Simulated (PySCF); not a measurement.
Os(Cp)2 (C10H10Os), SMILES [Os+2].c1cc[cH-]c1.c1cc[cH-]c1 (of its parts, which are bonded in the computed structure), neutral, multiplicity 1.

The structure is a stationary point at PBE-D3(BJ)/def2-SVP. The multiplicity is an assumed one; other spin states were not compared. The isomer is the one that the SMILES or the coordinates give; other isomers of the formula were not compared. The def2 effective core potentials stand for the cores of Os; spin–orbit coupling is left out.

Calculation: PBE/def2-SVP (PySCF).

Gas-phase values at a fixed geometry.

```json
{
  "total_energy": "-477.08678 hartree",
  "point_group": "D5h",
  "highest_occupied_level": "-4.61 eV",
  "lowest_empty_level": "-0.12 eV",
  "orbital_gap": "4.50 eV",
  "dipole_moment": "0.00 D",
  "quadrupole, principal values (traceless, Buckingham form, about the centre of nuclear charge)": "-8.82, 4.41, 4.41 D·Å",
  "mean_static_polarisability": "126.7 bohr³ (18.77 Å³)",
  "polarisability_principal_values": "112.6, 112.6, 154.8 bohr³"
}
```
